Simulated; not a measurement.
Results of a calculation; reference values are marked as such.
Eu2+, 61 electrons, occupied as [Xe] 4f7 (the NIST ground configuration). Code: a radial shooting solver on a logarithmic mesh with Libxc functionals. Model: Dirac Kohn-Sham, BLYP, spin-unpolarised, spherical densities, finite nucleus; open shells are shared between the two j in proportion to 2j + 1; Fermi nuclear charge, rms radius 5.1115 fm.

Spin-orbit splittings of the eigenvalues, e(l+1/2) - e(l-1/2), with zeta = 2 splitting/(2l+1) and mean radii in bohr:

shell  occ.  splitting (eV)  zeta (eV)  <r> j=l-1/2  <r> j=l+1/2
2p        6           648.3      432.2      0.07906      0.08579
3p        6           132.1      88.09       0.2388       0.2517
3d       10           28.76      11.50       0.2235       0.2276
4p        6           29.18      19.46       0.5791       0.6086
4d       10           5.233      2.093       0.6484       0.6589
4f        7          0.6203     0.1772       0.9492       0.9663
5p        6           3.844      2.563        1.555        1.651

Cost: the run behind this took 0.16 s of wall time on one thread (processor not recorded).
